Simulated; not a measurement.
Family: Si29H36 with surface Si-H replaced by Si-OH. Isolated molecules, 0 K electronic values unless said otherwise. Each species was relaxed from one start; no search for lower structures was made at this level.

The HOMO–LUMO gap from two functionals at the same geometries (PBE-D3(BJ)/def2-SVP), both: PBE-D3(BJ)/def2-SVP and PBE0-D3(BJ)/def2-SVP.

```csv
species,PBE-D3(BJ)/def2-SVP (eV),PBE0-D3(BJ)/def2-SVP (eV)
0 of 12 monohydride sites (Si29H36 nanodot),3.78,5.35
"1 of 12 monohydride sites (Si29H35(OH)1 nanodot, groups spread as far apart as possible)",3.55,5.18
"2 of 12 monohydride sites (Si29H34(OH)2 nanodot, groups spread as far apart as possible)",3.46,5.11
"4 of 12 monohydride sites (Si29H32(OH)4 nanodot, groups spread as far apart as possible)",3.46,5.09
"6 of 12 monohydride sites (Si29H30(OH)6 nanodot, groups spread as far apart as possible)",3.01,4.73
"9 of 12 monohydride sites (Si29H27(OH)9 nanodot, groups spread as far apart as possible)",2.64,4.35
```

Over these rows, drawn at random from the members with no instability flagged (it was tested for open shells, ions and some series alone), PBE minus PBE0-D3(BJ): mean -1.65 eV, from -1.72 eV to -1.57 eV.
